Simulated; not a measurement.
Consider the ligand exchange at a Ga–C bond: `C/C(O)=[CH]/[GaH2]` + `[OH][SbH2]` → `[GaH2][O][SbH2]` + `C=C(C)O`.

Program: an electronic-structure code. Geometries: PBE0-D4/def2-TZVP. ΔE: electronic, gas phase. CCSD(T)/CBS is the MP2 limit (def2-TZVPP, def2-QZVPP) plus CCSD(T) − MP2 in def2-TZVPP, frozen cores. Functionals use def2-TZVPP. B3LYP here is the variant with VWN-RPA as its local correlation; programs differ in this. Elements past krypton have def2 core potentials. For Ga, Sb outer-core shells are correlated without core-valence functions, which leaves a few kJ/mol of doubt a bond. Scalar relativity is left out up to krypton. Each species was taken in one conformer, which may not be the lowest.

`C/C(O)=[CH]/[GaH2]`:

Cartesian coordinates in Å:
```
C -1.174 1.552 0.307
C -0.128 0.500 0.180
O 1.025 0.915 0.737
C -0.300 -0.703 -0.409
Ga 1.081 -2.026 -0.548
H -0.836 2.473 -0.175
H -1.339 1.786 1.363
H -2.111 1.231 -0.142
H 1.692 0.219 0.644
H -1.291 -0.886 -0.811
H 0.894 -3.420 -1.225
H 2.487 -1.639 0.078
```

`[OH][SbH2]`:

Cartesian coordinates in Å:
```
O 0.129 0.906 -0.790
Sb 0.392 -0.479 0.591
H 0.948 1.388 -0.924
H -1.060 -0.111 1.422
H -0.409 -1.703 -0.300
```

`[GaH2][O][SbH2]`:

Cartesian coordinates in Å:
```
Ga 0.578 1.282 -0.459
O 0.296 -0.412 -0.948
Sb -0.768 -1.824 -0.115
H -0.187 1.783 0.811
H 1.558 2.063 -1.387
H 0.275 -2.089 1.231
H -1.752 -0.803 0.868
```

`C=C(C)O`:

Z-matrix (Å, degrees):
```
C
C 1 1.487
H 1 1.093 2 110.2
H 1 1.093 2 110.1 3 118.1
H 1 1.088 2 111.0 3 -121.0
O 2 1.359 1 110.9 3 -59.0
C 2 1.331 1 125.2 3 121.0
H 6 0.962 2 109.0 1 -180.0
H 7 1.085 2 121.8 1 180.0
H 7 1.080 2 120.4 1 -0.1
```

CCSD(T)/CBS gives -59.9 kJ/mol.

(1) Another level gave -57.4 kJ/mol. Which?
A. SCS-MP2/def2-TZVPP
B. r2SCAN-D4/def2-TZVPP
C. HF/def2-TZVPP
D. B3LYP-D4/def2-TZVPP

Largest T1 diagnostic among the species: 0.016.

## Answers

(1) B. r2SCAN-D4 -57.4, SCS-MP2/def2-TZVPP -68.1, HF/def2-TZVPP -77.2, B3LYP-D4 -63.3 kJ/mol.

In def2-TZVPP, CCSD(T) changes the Hartree–Fock value by +14.2 kJ/mol (the triples alone add +2.0 kJ/mol) and MP2 changes it by +14.9 kJ/mol.

CCSD(T)/CBS has its own doubt, a few kJ/mol and more with outer-core shells, so smaller differences from it don't rank the levels.

Wall times of runs on species here (5 to 12 atoms): PBE0-D4/def2-TZVPP single point (4 runs), 1.1 to 3.8 s each; B3LYP-D4/def2-TZVPP single point (4 runs), 1.4 to 5.5 s each; r2SCAN-D4/def2-TZVPP single point (4 runs), 2.4 to 4.2 s each; PBE0-D4/def2-TZVP relaxation (4 runs), 8.5 s to 2 min each; CCSD(T)/def2-TZVPP single point (4 runs), 12 s to 2.7 min each; PBE0-D4/def2-TZVP vibrational analysis (3 runs), 27 s to 2.1 min each. They ran on 2 to 4 threads of various Arm Neoverse and Intel Xeon processors. The hosts were shared, so the times are rough. The program was a development build.
